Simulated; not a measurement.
CH4OSeSi (`[SeH][SiH]1CO1`). The species carries charge 0 and has multiplicity 1.

```xyz
8

Se    0.929   -0.582   -2.175
Si   -0.248    0.470   -0.573
C    -0.443   -0.100    1.125
O     0.507    0.997    0.799
H     1.642   -1.406   -1.190
H    -1.189    1.392   -1.241
H     0.059   -0.995    1.486
H    -1.258    0.226    1.768
```

Task: List the harmonic frequencies (cm⁻¹, unscaled) at PBE0-D4/def2-TZVP. (Best estimate.)

Result: Computed: 163, 173, 222, 382, 586, 625, 737, 753, 771, 846, 1036, 1105, 1135, 1465, 2263, 2444, 3097, 3177.

Task: Is this a minimum?

Result: Yes, all 18 modes are real.

Task: Give the ideal-gas thermochemistry at 298.15 K and 1 bar (rigid rotor, harmonic oscillator; point group C1, symmetry number 1).

Result: Zero-point energy 125.5 kJ/mol; H(298) − E = 142.8 kJ/mol; entropy 323.3 J/(mol·K), of which translation 170.4, rotation 111.5, vibration 41.4; G(298) − E = 46.4 kJ/mol.

Wall-clock times of runs on this molecule (8 atoms): PBE0-D4/def2-TZVP relaxation, 20 s; PBE0-D4/def2-TZVP vibrational analysis, 79 s. They ran on 4 threads of Arm Neoverse V2. The hosts were shared, and the program was a development build.
